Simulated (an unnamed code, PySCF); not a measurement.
Energy difference 2 R1 → P1, each structure at its B3LYP-D3(BJ)/def2-TZVP stationary point, reached from a drawn start (curvature not checked).
P1, N2O2 (the planar cis dimer of NO, ONNO) (charge 0, multiplicity 1):
| atom | x (Å) | y (Å) | z (Å) |
|---|---|---|---|
| N | -0.9896 | -0.5625 | 0.0000 |
| N | 0.9896 | -0.5625 | 0.0000 |
| O | -1.2098 | 0.5625 | 0.0000 |
| O | 1.2098 | 0.5625 | 0.0000 |
R1: NO (SMILES [N]=O), charge 0, multiplicity 2.

P less R. No zero-point or thermal terms; singlets are restricted closed shells; open shells are unrestricted; no spin–orbit coupling. One arrangement of each flexible species, with no search for the lowest. No counterpoise correction.

Cores are frozen in the correlated methods. CBS(a, b) extrapolates the correlation energy as X⁻³ and adds the Hartree–Fock energy of set b.

The values were computed with the unnamed code (Gaussian basis) for Hartree–Fock, density functionals and correlated methods; PySCF for the D3/D4 terms. All values are computed, each at the level named.

PBE/def2-TZVPPD gives -45.5 kJ/mol for the reaction energy.

### Question
Predict the shift from PBE, with its sign, for: PBE-D3(BJ)/def2-TZVPPD, r2SCAN/def2-TZVPPD, B3LYP/def2-TZVPPD, wB97M-V/def2-TZVPPD, B2PLYP/def2-TZVPPD, MP2/CBS(aug-cc-pVTZ, aug-cc-pVQZ), MP2/CBS(aug-cc-pVTZ, aug-cc-pVQZ) + ΔCCSD(T)/aug-cc-pVTZ.

### Answer
PBE-D3(BJ)/def2-TZVPPD -3.2; r2SCAN/def2-TZVPPD 29.7; B3LYP/def2-TZVPPD 57.3; wB97M-V/def2-TZVPPD 66.5; B2PLYP/def2-TZVPPD 56.1; MP2/CBS(aug-cc-pVTZ, aug-cc-pVQZ) 6.4; MP2/CBS(aug-cc-pVTZ, aug-cc-pVQZ) + ΔCCSD(T)/aug-cc-pVTZ 36.4 kJ/mol. 6 of 7 lie above PBE; the widest gap is to wB97M-V/def2-TZVPPD.

The unnamed code is a first-principles code.
